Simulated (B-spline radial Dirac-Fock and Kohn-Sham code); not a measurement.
**X-ray scattering factor of U⁷⁸⁺**

System: the U⁷⁸⁺ ion, configuration [Ne] 3s2 3p2.

Input file task.json (cfg lists n, l and occupation; rrms is the nuclear radius in fm):

```json
{"items": [{
  "Z": 92,
  "q": 78,
  "cfg": [[1, 0, 2], [2, 0, 2], [2, 1, 6], [3, 0, 2], [3, 1, 2]],
  "A": 238,
  "rrms": 5.8571,
  "do": ["scatter"],
  "s": [0.0, 0.04, 0.06, 0.07, 0.09, 0.11, 0.14, 0.18, 0.22, 0.28, 0.35, 0.44, 0.56, 0.7, 0.88, 1.11, 1.4, 1.76, 2.21, 2.78, 3.5, 4.4, 5.53],
  "pz": [0, 0.1, 0.2, 0.3, 0.4, 0.5, 0.6, 0.8, 1.0, 1.2, 1.4, 1.6, 1.8, 2.0, 2.5, 3.0, 4.0, 5.0, 7.0, 10.0, 15.0, 20.0, 30.0, 40.0, 60.0, 100.0],
  "hv_scatter": [2000, 5000, 8047.8, 20000, 30000, 50000, 100000, 500000]
}]}
```

Command: `python xray_run.py task.json out`

Calculated with a radial atomic solver, using Dirac-Fock orbitals of the configuration average with a finite nucleus. f₀ is the Fourier transform of the spherical electron density, S the Waller-Hartree incoherent function, and s = sin θ/λ. The electron scattering factor follows from the Mott-Bethe formula f_e = 0.023934 Å⁻¹·(Z − f₀)/s².

```
s (Å⁻¹)      f₀      S   f_e (Å)
      0  14.000  0.000         –
   0.04  13.999  0.002  1166.803
   0.06  13.997  0.004   518.590
   0.07  13.996  0.006   381.011
   0.09  13.993  0.009   230.496
   0.11  13.990  0.014   154.306
   0.14  13.983  0.022    95.268
   0.18  13.972  0.037    57.639
   0.22  13.959  0.055    38.592
   0.28  13.934  0.089    23.832
   0.35  13.896  0.138    15.260
   0.44  13.837  0.216     9.663
   0.56  13.738  0.347     5.973
    0.7  13.595  0.532     3.830
   0.88  13.370  0.818     2.430
   1.11  13.023  1.246     1.534
    1.4  12.508  1.853     0.971
   1.76  11.784  2.654     0.620
   2.21  10.816  3.633     0.398
   2.78   9.607  4.733     0.255
    3.5   8.263  5.857     0.164
    4.4   6.958  6.966     0.105
   5.53   5.775  8.115     0.067
```

f₀ starts at the number of electrons, 14, and has fallen to half at s ≈ 4.37 Å⁻¹. The sum of ⟨r²⟩ over the electrons is 0.1155 bohr². For an ion f_e diverges as s goes to zero, because of the net charge.
